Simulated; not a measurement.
Gas-phase electronic energies from the program, PBE0-D4/def2-TZVP geometries. CCSD(T)/CBS adds triple-zeta CCSD(T) − MP2 to the extrapolated MP2 energy (def2 sets, frozen cores). Functionals use def2-TZVPP. B3LYP here is the variant with VWN-RPA as its local correlation; programs differ in this. Each species was taken in one conformer, which may not be the lowest. Close contacts that the SMILES don't draw, and that count in the energies: S···B 2.18 Å in `[SiH3][SiH2]BC=S`.

Reaction (redistribution): `FBO[SiH2][SiH3]` + `CBC=S` → `[SiH3][SiH2]BC=S` + `COBF`

```tsv
level	ΔE (kJ/mol)	difference from CCSD(T)/CBS
PBE-D4	144.7	-30.2
r2SCAN-D4	165.0	-9.9
PBE0-D4	155.6	-19.3
B3LYP-D4	171.6	-3.3
ωB97X-V	171.8	-3.1
ωB97M-V	175.8	0.9
B2PLYP	176.8	1.9
PBE	146.3	-28.6
r2SCAN	165.6	-9.3
PBE0	157.3	-17.6
B3LYP	174.3	-0.6
HF/def2-TZVPP	205.0	30.1
MP2/def2-TZVPP	177.8	2.9
SCS-MP2/def2-TZVPP	181.1	6.2
CCSD/def2-TZVPP	179.2	4.3
CCSD(T)/def2-TZVPP	172.1	-2.8
HF/def2-QZVPP	206.6	31.7
MP2/def2-QZVPP	180.0	5.1
SCS-MP2/def2-QZVPP	183.4	8.5
HF/CBS(def2)	206.8	31.9
MP2/CBS(def2)	180.6	5.7
CCSD/CBS(def2)	182.0	7.1
CCSD(T)/CBS	174.9	0
```

Largest T1 diagnostic among the species: 0.020.

In def2-TZVPP, CCSD(T) changes the Hartree–Fock value by −32.9 kJ/mol (the triples alone add −7.1 kJ/mol) and MP2 changes it by −27.2 kJ/mol. From PBE to PBE0 (25 % exact exchange), in def2-TZVPP and without D4, ΔE moves by +11.0 kJ/mol.

CCSD(T)/CBS has its own doubt, a few kJ/mol and more with outer-core shells, so smaller differences from it don't rank the levels.

Wall times of runs on species here (8 to 12 atoms): PBE-D4/def2-TZVPP single point (4 runs), 2.2 to 2.8 s each on 2 to 4 threads; r2SCAN-D4/def2-TZVPP single point (4 runs), 3.9 to 5.5 s each on 2 to 4 threads; MP2/def2-QZVPP single point (4 runs), 21 to 25 s each on 2 to 4 threads; PBE0-D4/def2-TZVP vibrational analysis (2 runs), 98 s to 1.7 min each on 2 threads. They ran on Arm Neoverse V1 or Arm Neoverse V2 (where recorded). Some hosts were shared, so the times are rough. The program was a development build.
